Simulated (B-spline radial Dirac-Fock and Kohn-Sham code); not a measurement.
## Conversion-electron coefficients: Rg, 1300 keV

Z = 111 (roentgenium), transition energy 1300 keV. Method: a Dirac-Hartree-Slater potential of the neutral atom with a Latter tail (no hole, which puts coefficients of high multipoles low close above an edge), finite nucleus with surface currents. Computed with an atomic code on a B-spline grid. Subshells that would emit electrons below 1 keV are left out, and so is internal pair formation.

| subshell | electron energy (keV) | E3 | E4 | E5 | M1 | M5 |
| --- | --- | --- | --- | --- | --- | --- |
| K | 1112.63 | 0.0307 | 0.0527 | 0.0830 | 0.0738 | 0.371 |
| L1 | 1262.00 | 0.00855 | 0.0183 | 0.0356 | 0.0155 | 0.152 |
| L2 | 1262.91 | 0.00808 | 0.0223 | 0.0522 | 0.00341 | 0.0643 |
| L3 | 1273.30 | 0.000315 | 0.000822 | 0.00245 | 2.87e-05 | 0.0234 |
| M1 | 1289.82 | 0.00224 | 0.00498 | 0.0101 | 0.00382 | 0.0423 |
| M2 | 1290.28 | 0.00233 | 0.00657 | 0.0157 | 0.000950 | 0.0194 |
| M3 | 1292.79 | 9.89e-05 | 0.000263 | 0.000811 | 8.66e-06 | 0.00802 |
| M4 | 1293.54 | 1.91e-06 | 1.36e-05 | 8.32e-05 | 1.12e-07 | 0.000246 |
| M5 | 1293.98 | 7.47e-07 | 2.53e-06 | 8.69e-06 | 1.27e-07 | 5.05e-05 |
| total |  | 0.0542 | 0.111 | 0.211 | 0.0994 | 0.709 |

Question: For a pure E5 transition, what fraction of decays emits a photon?

Answer: 1/(1 + α) = 0.826 with the total α = 0.211; the total includes the outer subshells that are not listed, and pair formation is not counted.
